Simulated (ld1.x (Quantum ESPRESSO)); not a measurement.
**Scattering properties, ultrasoft potential for thallium**

Tl (Z = 81), ultrasoft, made with ld1.x (Quantum ESPRESSO) 7.5 (PBE, scalar-relativistic). Core [Xe] 4f14, reference 5d10 6s2 6p1. Waves: 6s (bound): rcut 1.75, rcutus 2.40 bohr; 6s channel at 4.6 Ry: rcut 1.75, rcutus 2.40 bohr; 6p (bound): rcut 1.90, rcutus 2.55 bohr; 6p channel at 1.6 Ry: rcut 1.90, rcutus 2.55 bohr; 5d (bound): rcut 1.05, rcutus 1.45 bohr; 5d channel at 2.75 Ry: rcut 1.05, rcutus 1.45 bohr. Local part: all-electron potential smoothed inside 2.05 bohr (lloc = -1). Core correction: a·sin(br)/r model core inside 0.70 bohr. Augmentation charge: PSQ, inside the norm-conserving radii.

The phase is arctan(r·u′/u) with u = r·R(r), unwrapped; energies in Ry, scanned from -3 to 5 Ry. A pole is an energy at which the radial function vanishes at the test radius. The pseudo phase is shifted by a multiple of π to meet the all-electron one at the reference energy, and phase errors are pseudo minus all-electron; the curves can meet again beyond the range given. Levels narrower than the energy grid can be missing from the lists of poles.

For each channel, where are the poles, and over which energies does the pseudopotential scatter like the atom?

```tsv
channel	radius (bohr)	reference energy (Ry)	poles, all-electron	poles, pseudo	unbroken range about the reference energy with phases within 0.05 rad	phase error 1 Ry above the reference energy (rad)
s	2.75	-0.70	0.51	0.50	below 1.3	-0.000
p	2.75	-0.17	2.07	2.07, 5.00	below 4.1	-0.000
d	2.75	-1.14	-0.99, 4.68	-0.99, 4.68	the whole range	+0.000
```

Phases in the d channel:

```csv
E (Ry),all-electron,pseudo
-3.00,1.353,1.353
-2.76,1.341,1.341
-2.52,1.326,1.326
-2.28,1.308,1.308
-2.04,1.281,1.281
-1.80,1.238,1.238
-1.56,1.143,1.143
-1.32,0.663,0.663
-1.08,-1.430,-1.430
-0.84,-1.677,-1.677
-0.60,-1.756,-1.756
-0.36,-1.807,-1.807
-0.12,-1.851,-1.851
0.12,-1.897,-1.897
0.36,-1.951,-1.951
0.60,-2.022,-2.022
0.84,-2.120,-2.120
1.08,-2.270,-2.270
1.32,-2.517,-2.517
1.56,-2.928,-2.928
1.80,-3.466,-3.465
2.04,-3.902,-3.902
2.28,-4.168,-4.168
2.52,-4.328,-4.328
2.76,-4.430,-4.430
3.00,-4.500,-4.500
3.24,-4.552,-4.552
3.48,-4.592,-4.592
3.72,-4.624,-4.624
3.96,-4.651,-4.651
4.20,-4.674,-4.674
4.44,-4.694,-4.694
4.68,-4.712,-4.712
4.92,-4.729,-4.729
```

The calculation behind this took 1.6 s of wall time on one thread (processor not recorded).
